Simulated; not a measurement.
Task: Isoelectronic series with 6 electrons, all held in the configuration [He] 2s2 2p2, which need not be the ground one along the series. All-electron calculation, Dirac Kohn-Sham, PBE, spin-unpolarised, spherical densities, finite nucleus; open shells fill j = l - 1/2 first; Fermi nuclear charge, rms radius of each element as measured or else 0.836 A^(1/3) + 0.57 fm. Program: a radial shooting solver on a logarithmic mesh with Libxc functionals. Total energies (hartree) and mean radii <r> (bohr) (* marks an orbital that is empty in some or all of the ions):

ion     E (hartree)   2p3/2*    2p1/2    2s1/2     1s1/2
Sg100+  -20410.5045  0.04583  0.03421  0.04362   0.01086
Mt103+  -21966.6738  0.04438  0.03226  0.04145   0.01032
Cn106+  -23636.5608  0.04301  0.03036  0.03936  0.009805
Og112+  -27377.6586  0.04046  0.02667  0.03535  0.008807

Estimate the row of Mc109+.

Result: E (hartree) -25434.7633; 2p3/2* 0.04170; 2p1/2 0.02850; 2s1/2 0.03733; 1s1/2 0.009300.

Time and hardware: 5 timed runs behind this needed 0.02 s of wall time each, on one thread (processor not recorded).
